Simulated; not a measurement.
Born–Oppenheimer molecular dynamics of C2H8BNO (13 atoms, charge 0, multiplicity 1). It starts from a rough guess of a transition structure, not a stationary point.

Computed with UKS BHLYP-D4/6-31G.

```
ensemble                      : NVE (velocity Verlet)
time step                     : 0.5 fs
steps asked                   : 150
starting velocities drawn for : 300 K
seed                          : 737359
```

First frame:

```xyz
13
Properties=species:S:1:pos:R:3
B -0.908 -0.272 0.408
O 0.390 0.664 1.108
C 0.407 2.061 1.069
N -0.082 -0.900 -0.424
C 0.001 -1.948 -1.387
H 0.817 -0.104 0.174
H -1.984 -0.134 0.801
H 1.389 2.408 1.403
H -0.354 2.463 1.742
H 0.218 2.444 0.059
H 0.824 -2.621 -1.130
H -0.923 -2.533 -1.444
H 0.205 -1.529 -2.379
```

(1) What does the run give?

(2) What happens to the structure?

(3) How do temperature and energy run in time?

Answers

(1) All steps were run.

```yaml
steps_done: 150
time_covered: 75 fs
mean_temperature_over_the_second_half: 1229 K
spread_of_the_potential_energy_over_the_second_half: 26.8 meV per atom
mean_potential_energy_of_the_second_half_above_the_start: -101.8 meV per atom
```

The conserved energy stayed within 1.1 meV per atom of its start (net change -1.1 meV per atom), so the integration is sound. The kinetic energy rose, since the run started high on the potential surface and went downhill. A run of 0.075 ps of so small a system gives no equilibrium averages. The orbitals were unrestricted but ended closed-shell. Limits of this set-up: no polarisation functions.

(2) The planned step would form O2–H6 and break B1–O2, N4–H6. These pairs go: O2–H6 1.28 → 2.63 Å, B1–O2 1.75 → 1.48 Å, N4–H6 1.34 → 0.95 Å. In the last frame they stand as before the step (other bonds may differ from the relaxed reactants and products). It ends as one piece, C2H8BNO. Pairs count as bonded within 1.25 times the sum of covalent radii (0.12 Å more for H–H). Another seed would give other details.

(3) 
| time (fs) | T (K) | potential energy less start (eV) | conserved less start (meV/atom) |
| --- | --- | --- | --- |
| 0 | 300 | 0.000 | 0.00 |
| 2.5 | 275 | 0.040 | 0.30 |
| 5 | 727 | -0.607 | -0.01 |
| 7.5 | 897 | -0.842 | 0.53 |
| 10 | 1368 | -1.524 | -0.48 |
| 12.5 | 1026 | -1.029 | 0.24 |
| 15 | 1319 | -1.456 | -0.50 |
| 17.5 | 959 | -0.926 | 0.77 |
| 20 | 1371 | -1.525 | -0.22 |
| 22.5 | 1251 | -1.352 | 0.05 |
| 25 | 1403 | -1.575 | -0.59 |
| 27.5 | 1098 | -1.130 | 0.40 |
| 30 | 1487 | -1.689 | -0.11 |
| 32.5 | 1454 | -1.640 | 0.07 |
| 35 | 1525 | -1.754 | -0.90 |
| 37.5 | 1227 | -1.328 | -0.74 |
| 40 | 895 | -0.843 | 0.27 |
| 42.5 | 1067 | -1.091 | 0.00 |
| 45 | 1063 | -1.087 | -0.21 |
| 47.5 | 1337 | -1.487 | -0.95 |
| 50 | 926 | -0.886 | 0.30 |
| 52.5 | 1307 | -1.436 | -0.27 |
| 55 | 1207 | -1.281 | 0.71 |
| 57.5 | 1277 | -1.393 | -0.31 |
| 60 | 840 | -0.765 | 0.26 |
| 62.5 | 1280 | -1.403 | -0.72 |
| 65 | 1164 | -1.226 | 0.14 |
| 67.5 | 1460 | -1.650 | -0.06 |
| 70 | 1452 | -1.636 | 0.17 |
| 72.5 | 1732 | -2.050 | -1.05 |
| 75 | 1557 | -1.801 | -1.08 |

The run took 12 min on 1 thread of Arm Neoverse V1, with other jobs on the host, peak memory 0.18 GiB.
